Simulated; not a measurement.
The numbers below are computed, except where a source is named.
Problem. Coherent X-ray form factor from a spherical all-electron density. Level of theory: non-relativistic Kohn-Sham, PBE, spin-polarised, spherical densities, point nucleus (a radial shooting solver on a logarithmic mesh with Libxc functionals).

| sin(theta)/lambda (1/angstrom) | f0 (electrons) |
|---|---|
| 0.05 | 53.910 |
| 0.1 | 53.642 |
| 0.15 | 53.198 |
| 0.2 | 52.587 |
| 0.25 | 51.816 |
| 0.3 | 50.897 |
| 0.4 | 48.667 |
| 0.5 | 46.013 |
| 0.6 | 43.069 |
| 0.8 | 36.833 |
| 1 | 30.882 |
| 1.25 | 24.718 |
| 1.5 | 20.276 |
| 2 | 15.303 |

The species is in the configuration that NIST lists as its ground one. Which atom or ion scatters so?

Solution. The astatine ion At31+, [Kr] 4d10 4f8. Extrapolating in s^2 from the first two rows gives f0(0) = 54.0, near the electron count 54; among species with that count, the fall with angle is slower the higher Z, and the table is that of Z = 85; from so few rows the species is fixed only to a neighbour or two.

Timing: the calculation behind this needed 0.24 s (wall time) on one thread (processor not recorded).
